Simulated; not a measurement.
Reactions of C$_{3}$H$_{7}$B (`BC=CC`).

Program: an electronic-structure code. Geometries: PBE0-D4/def2-TZVP. ΔE: electronic, gas phase. CCSD(T)/CBS is the MP2 limit (def2-TZVPP, def2-QZVPP) plus CCSD(T) − MP2 in def2-TZVPP, frozen cores. This one scheme is used for every species. Double bonds are as drawn, so ΔE can hold a change between cis and trans. Functionals use def2-TZVPP. Elements past krypton have def2 core potentials. For I, Sn, Ti outer-core shells are correlated without core-valence functions, which leaves a few kJ/mol of doubt a bond. Scalar relativity is left out up to krypton. One conformer a species, not always the lowest.

```csv
reaction,ωB97M-V (kJ/mol)
`B/C=C/C` + `[OH][Ti]([OH])([F])[F]` → `C[O][Ti]([OH])([F])[F]` + `BC=C`,60
`B/C=C/C` + `[CH3][SnH2][CH3]` → `B[CH2][SnH2][CH3]` + propene,-4
`B/C=C/C` → `BC1CC1`,29
`B/C=C/C` + HI → `C/C=C/I` + BH₃,86
`B/C=C/C` + H₂O → `B/C=C/O` + CH₄,-10
`B/C=C/C` + `[CH3][AlH][CH3]` → `B[CH2][AlH][CH3]` + propene,-12
```

(1) Give the CCSD(T)/CBS values in the same order. (Estimate.)

Largest T1 diagnostic: 0.023, for `[OH][Ti]([OH])([F])[F]`.

Results:

(1) The calculation gave: 56, -7, 34, 77, 3, -13 kJ/mol.

Wall times of runs on species here: PBE0-D4/def2-TZVP vibrational analysis (13 runs), 0.8 s to 2.6 min each. They ran on 2 to 4 threads of various AMD EPYC, Arm Neoverse and Intel Xeon processors (where recorded), plus one NVIDIA H100 GPU for one of the runs. Some shared hosts and GPUs; development build.
